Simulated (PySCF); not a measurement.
A species of formula C3H3F3O2 has this rotational fingerprint, computed with PBE0-D3(BJ)/def2-SVP geometry optimisation, gas phase in PySCF:

```
Rotational constants : A = 3003, B = 2062, C = 1517 MHz
Dipole components    : |μa| = 1.23 D, |μb| = 0.05 D, |μc| = 0.54 D
Inertial defect      : -80.37 u·Å²
κ                    : -0.27
```

Question: Which candidate fits, each taken in the one conformer that was computed?
A. `[F:1][CH:2]1[O:3][C@@H:4]([F:5])[C@H:6]([F:7])[O:8]1` with F1–C2–O3–C4 -119°, C2–O3–C4–F5 -103°, O3–C4–C6–F7 94°, C4–C6–O8–C2 27°
B. `[O:1]=[C:2]([OH:3])[CH2:4][C:5]([F:6])([F:7])[F:8]` with O1–C2–O3–H -2°, O1–C2–C4–C5 122° (CF3CH2CO2H)
C. `[CH3:1][O:2][C:3](=[O:4])[C:5]([F:6])([F:7])[F:8]` with C1–O2–C3–O4 0°

Answer: A. It is FC1O[C@@H](F)[C@H](F)O1, an asymmetric top, point group C1. The candidates at the same level (rigid rotor, commonest isotopes):

| SMILES | A (MHz) | B (MHz) | C (MHz) | μa (D) | μb (D) | μc (D) | Δ (u·Å²) | point group | rotor |
| --- | --- | --- | --- | --- | --- | --- | --- | --- | --- |
| COC(=O)C(F)(F)F | 3633 | 1536 | 1342 | 2.55 | 1.18 | 0.01 | -91.58 | near Cs | asymmetric top |
| O=C(O)CC(F)(F)F | 3802 | 1418 | 1286 | 0.84 | 0.85 | 1.19 | -96.36 | C1 | asymmetric top |
| FC1O[C@@H](F)[C@H](F)O1 | 3003 | 2062 | 1517 | 1.23 | 0.05 | 0.54 | -80.37 | C1 | asymmetric top |

`O=C(O)CC(F)(F)F` has B 31 % too low; `COC(=O)C(F)(F)F` has B 26 % too low. No structure here is proved a minimum.

Cost: 3 timed runs behind this (PBE0-D3(BJ)/def2-SVP geometry optimisation; inputs of 11 atoms) took 42 to 50 s of wall time each, on one thread of Arm Neoverse V2 (where recorded). Some hosts were shared with other jobs, which can slow a run.
